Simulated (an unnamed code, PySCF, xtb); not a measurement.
Gas-phase reaction R1 + R2 → P1 + P2, each structure at its B3LYP-D3(BJ)/def2-SVP stationary point, reached from a drawn start (curvature not checked).
R1: H11NO3Si4 (SMILES N[Si](O[SiH3])(O[SiH3])O[SiH3]), charge 0, multiplicity 1.
P1, H10O4Si4 (SMILES O[Si](O[SiH3])(O[SiH3])O[SiH3]) (charge 0, multiplicity 1):
```tsv
atom	x (Å)	y (Å)	z (Å)
O	-1.8388	0.5682	-1.3214
Si	-0.6694	0.0466	-0.2872
O	-0.4801	1.0271	1.0206
Si	0.6362	2.1494	1.5521
O	0.7398	0.0557	-1.1249
Si	1.3055	-0.0163	-2.6929
O	-1.0511	-1.4509	0.2707
Si	-0.8498	-2.3159	1.6846
H	-2.7514	0.3468	-1.1050
H	1.9075	1.4725	1.9325
H	0.9139	3.1554	0.4882
H	0.0585	2.8280	2.7424
H	2.7518	-0.3578	-2.6326
H	0.5776	-1.0645	-3.4627
H	1.1332	1.3027	-3.3621
H	0.4980	-2.0583	2.2668
H	-1.8947	-1.9290	2.6735
H	-0.9867	-3.7598	1.3576
```
R2: H2O (SMILES O), charge 0, multiplicity 1.
P2, NH3 (SMILES N) (charge 0, multiplicity 1):
```tsv
atom	x (Å)	y (Å)	z (Å)
N	0.0000	0.0000	0.3063
H	0.0000	0.9375	-0.1021
H	0.8119	-0.4688	-0.1021
H	-0.8119	-0.4688	-0.1021
```

P less R. No zero-point or thermal terms. One arrangement of each flexible species, with no search for the lowest.

Cores are frozen in the correlated methods. CBS: X⁻³ extrapolation of the correlation energy, Hartree–Fock from the larger set.

The values were computed with the unnamed code; PySCF for the D3/D4 terms; xtb for the GFN methods. All values are computed, each at the level named.

The comparison value is -10.90 kcal/mol (MP2/CBS(cc-pV(T+d)Z, cc-pV(Q+d)Z) + ΔCCSD(T)/cc-pV(D+d)Z). It is a level with limits of its own, not the exact answer.

Problem. Order these levels by how close they come to the comparison value for the reaction energy, closest first: BLYP-D4/def2-TZVPP, SVWN5/def2-TZVPP, GFN2-xTB, wB97X-V/def2-TZVPP, PBE-D4/def2-TZVPP. Give each level's value less the comparison value.

Solution. BLYP-D4/def2-TZVPP (-0.10 kcal/mol), wB97X-V/def2-TZVPP (-0.35 kcal/mol), PBE-D4/def2-TZVPP (0.60 kcal/mol), SVWN5/def2-TZVPP (0.95 kcal/mol), GFN2-xTB (-4.14 kcal/mol)
